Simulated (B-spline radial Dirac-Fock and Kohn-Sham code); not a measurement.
**The Cl-like isoelectronic sequence (17 electrons), Z = 91 to 101**

Method: Dirac-Fock ΔSCF + Breit + QED. Computed with a radial finite-basis atomic code. Binding energies in eV, tabulated ground configurations ([Ne] 3s2 3p5 throughout). Electron correlation is not included.

| ion | 2s | 2p1/2 | 3s | outermost level | NIST ionisation energy |
| --- | --- | --- | --- | --- | --- |
| Pa⁷⁴⁺ | 27488.0 | 26753.0 | 10883.7 | 9950.2 (3p) | 9620 ± 90 |
| U⁷⁵⁺ | 28281.5 | 27533.6 | 11197.5 | 10221.9 (3p) | 9870 ± 100 |
| Np⁷⁶⁺ | 29094.9 | 28331.7 | 11518.2 | 10498.1 (3p) | 10130 ± 110 |
| Pu⁷⁷⁺ | 29923.9 | 29147.7 | 11844.8 | 10778.8 (3p) | 10390 ± 120 |
| Am⁷⁸⁺ | ? | ? | ? | ? | ? |
| Cm⁷⁹⁺ | 31642.1 | 30836.1 | 12519.3 | 11354.1 (3p) | 10920 ± 140 |
| Bk⁸⁰⁺ | 32530.1 | 31709.6 | 12866.8 | 11648.8 (3p) | 11190 ± 150 |
| Cf⁸¹⁺ | 33438.1 | 32603.3 | 13221.5 | 11948.3 (3p) | 11470 ± 160 |
| Es⁸²⁺ | 34367.3 | 33518.0 | 13583.5 | 12252.7 (3p) | 11740 ± 170 |
| Fm⁸³⁺ | 35317.6 | 34454.3 | 13953.0 | 12562.0 (3p) | 12020 ± 190 |
| Md⁸⁴⁺ | 36290.6 | 35413.2 | 14330.4 | 12876.4 (3p) | 12310 ± 200 |

Q: Fill in the row of Am⁷⁸⁺.

A: 2s 30772.8, 2p1/2 29982.3, 3s 12178.5, outermost 11064.1 (3p), NIST 10650 ± 120 eV.

NIST's values are for the lowest levels; a dash marks a value that is missing or belongs to another shell. Their kind here: theoretical. Where a p, d or f shell is open in either ion the computed value averages over both j values and all terms, while the table refers to the lowest levels; that difference holds spin-orbit splitting (largest in heavy or highly charged ions), term energies where several electrons share open shells, and correlation, and it can reach 10 % or more.
